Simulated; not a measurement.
Reactions of C$_{5}$H$_{8}$O$_{2}$ (`C/C=C/C(=O)OC`).

Program: an electronic-structure code. Geometries: PBE0-D4/def2-TZVP. ΔE: electronic, gas phase. CBS: MP2 limit from def2 TZ/QZ plus the TZ coupled-cluster correction, frozen cores. This one scheme is used for every species, atoms too. Double bonds are as drawn, so ΔE can hold a change between cis and trans. Functionals use def2-TZVPP. No spin–orbit coupling; open shells (•) take unrestricted orbitals. Spin–orbit coupling would lower the free atoms: a little for C, O. One conformer a species, not always the lowest.

```json
{"reaction": "`C/C=C/C(=O)OC` + `CC` → `C/C=C/CC` + `COC=O`", "ωB97X-V (eV)": "0.38", "PBE0-D4 (eV)": "0.39", "MP2/CBS(def2) (eV)": "0.33"}
{"reaction": "`C/C=C/C(=O)OC` → `C=CC(=O)OC` + `[CH2]` (triplet)", "ωB97X-V (eV)": "4.80", "PBE0-D4 (eV)": "4.69", "MP2/CBS(def2) (eV)": "4.82"}
{"reaction": "`C/C=C/C(=O)OC` → `CC(=O)CC(C)=O`", "ωB97X-V (eV)": "-0.27", "PBE0-D4 (eV)": "-0.22", "MP2/CBS(def2) (eV)": "-0.25"}
{"reaction": "`C/C=C/C(=O)OC` → `C=CCOC(C)=O`", "ωB97X-V (eV)": "0.11", "PBE0-D4 (eV)": "0.16", "MP2/CBS(def2) (eV)": "0.11"}
{"reaction": "`C/C=C/C(=O)OC` + HCl → `C/C=C/Cl` + `COC=O`", "ωB97X-V (eV)": "0.60", "PBE0-D4 (eV)": "0.61", "MP2/CBS(def2) (eV)": "0.60"}
{"reaction": "`C/C=C/C(=O)OC` → `C=C(C)C(=O)OC`", "ωB97X-V (eV)": "0.06", "PBE0-D4 (eV)": "0.08", "MP2/CBS(def2) (eV)": "0.03"}
{"reaction": "`C/C=C/C(=O)OC` → `CC1(C)COC1=O`", "ωB97X-V (eV)": "-0.19", "PBE0-D4 (eV)": "-0.16", "MP2/CBS(def2) (eV)": "-0.18"}
{"reaction": "`C/C=C/C(=O)OC` → 5 C• + 8 H• + 2 O•", "ωB97X-V (eV)": "66.57", "PBE0-D4 (eV)": "67.06", "MP2/CBS(def2) (eV)": "67.86"}
{"reaction": "`C/C=C/C(=O)OC` → `C=C(CC)C(=O)O`", "ωB97X-V (eV)": "-0.35", "PBE0-D4 (eV)": "-0.37", "MP2/CBS(def2) (eV)": "-0.48"}
{"reaction": "`C/C=C/C(=O)OC` → `COC(=O)C1CC1`", "ωB97X-V (eV)": "0.20", "PBE0-D4 (eV)": "0.23", "MP2/CBS(def2) (eV)": "0.24"}
```

Question: Give the CCSD(T)/CBS values in the same order. (Estimate.)

Answer: the program gave: 0.35, 4.67, -0.22, 0.09, 0.61, 0.04, -0.09, 66.40, -0.42, 0.35 eV.

Largest T1 diagnostic: 0.015, for `COC=O`.

Wall times of runs on species here (2 to 15 atoms): PBE0-D4/def2-TZVPP single point (14 runs), 0.2 to 13 s each on 2 to 4 threads, plus one NVIDIA H100 GPU for 7 of the runs; PBE0-D4/def2-TZVP vibrational analysis (10 runs), 1.5 s to 4.7 min each on 2 to 4 threads, plus one NVIDIA H100 GPU for 3 of the runs. They ran on various AMD EPYC, Arm Neoverse and Intel Xeon processors (where recorded). Some hosts and some GPUs were shared, so the times are rough. The program was a development build.
